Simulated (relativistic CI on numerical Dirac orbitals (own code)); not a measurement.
A reference radial Dirac CI calculation of U2+ gave the lowest total energy -27987.66418 Ha in 13 SCF steps, from this input:

```
atom U  Z=92  charge=2  electrons=90
nucleus A=238  rms_radius_fm=5.8571
hamiltonian dirac-coulomb  breit=on  qed=on  c_scale=1
orbitals kli  potential=per-configuration
slater_scale 1
correlation none
mixing on
grid step=0.0125 r_max=86.5
scf mixing=0.4 start=green max_iterations=150 tolerance=2e-08 node_fill=0.05
configurations
  [Rn] 5f4
end
```

One setting was then changed (and the iteration limit cut to 52), and the output read:

```
SCF 1: [Rn] 5f4
 iter      energy (Ha)   residual   last orbital (Ha)
      1s not found; potential halved back
error: SCF of 1s2 2s2 2p6 3s2 3p6 3d10 4s2 4p6 4d10 4f14 5s2 5p6 5d10 5f4 6s2 6p6 stopped: an orbital could not be found
end: not converged
```

Problem. Which setting was changed?
A. grid step
B. speed of light
C. configuration list
D. node fill of the KLI weights

Solution. B. The speed of light × 0.4. This setting is bad on purpose; its numbers may not be properties of the ion.
